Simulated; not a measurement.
Task: All-electron atom: Sg I in [Rn] 5f14 6d4 7s2. Calculated with a radial shooting solver on a logarithmic mesh with Libxc functionals: scalar-relativistic Kohn-Sham, PBE, spin-polarised, spherical densities, finite nucleus; open shells are filled with parallel spins first (spin-orbit coupling, left out, can overturn this in heavy ions); Fermi nuclear charge, rms radius 5.97 fm (estimated from 0.836 A^(1/3) + 0.57 fm); hard spherical wall at 20 bohr. Some entries of the table are withheld. Estimate them.

| orbital | occ. | eigenvalue (eV) | <r> (bohr) |
|---|---|---|---|
| 1s down | 1 | -165700.2 | 0.01087 |
| 1s up | 1 | -165700.2 | 0.01087 |
| 2s up | 1 | -32844.36 | 0.04558 |
| 2s down | 1 | -32844.29 | 0.04558 |
| 2p up | 3 | -25602.03 | 0.04466 |
| 2p down | 3 | -25601.96 | 0.04466 |
| 3s up | 1 | -8657.882 | 0.1184 |
| 3s down | 1 | -8657.863 | 0.1184 |
| 3p up | 3 | -6707.624 | 0.1263 |
| 3p down | 3 | -6707.605 | 0.1263 |
| 3d up | 5 | -5379.443 | 0.1159 |
| 3d down | 5 | -5379.398 | 0.1159 |
| 4s up | 1 | -2387.952 | 0.2530 |
| 4s down | 1 | -2387.897 | 0.2530 |
| 4p up | 3 | -1755.118 | 0.2796 |
| 4p down | 3 | -1755.069 | 0.2796 |
| 4d up | 5 | -1248.938 | 0.2886 |
| 4d down | 5 | -1248.878 | 0.2886 |
| 4f up | 7 | -757.4822 | 0.2762 |
| 4f down | 7 | -757.4263 | 0.2762 |
| 5s up | 1 | -578.4817 | 0.5059 |
| 5s down | 1 | -578.3433 | 0.5060 |
| 5p up | 3 | -371.7440 | 0.5794 |
| 5p down | 3 | -371.6300 | 0.5794 |
| 5d up | 5 | -192.9760 | 0.6617 |
| 5d down | 5 | -192.8680 | 0.6615 |
| 6s up | 1 | -90.5443 | 1.083 |
| 6s down | 1 | -89.8035 | 1.078 |
| 6p up | 3 | -40.7151 | 1.377 |
| 6p down | 3 | -39.1905 | 1.365 |
| 5f up | 7 | -29.5509 | 0.8658 |
| 5f down | 7 | -29.1792 | 0.8592 |
| 7s up | 1 | -7.4591 | 2.946 |
| 7s down | 1 | -5.6647 | 3.101 |
| 6d up | 4 | -4.3849 | 2.324 |
| 6d down | 0 | -2.3298 | 2.477 |
| 7p up | 0 | (1) | 4.897 |

Result: 
(1) 7p up eigenvalue (eV): -1.4171

Cost: the run behind this took 0.41 s (wall time) on one thread (processor not recorded).
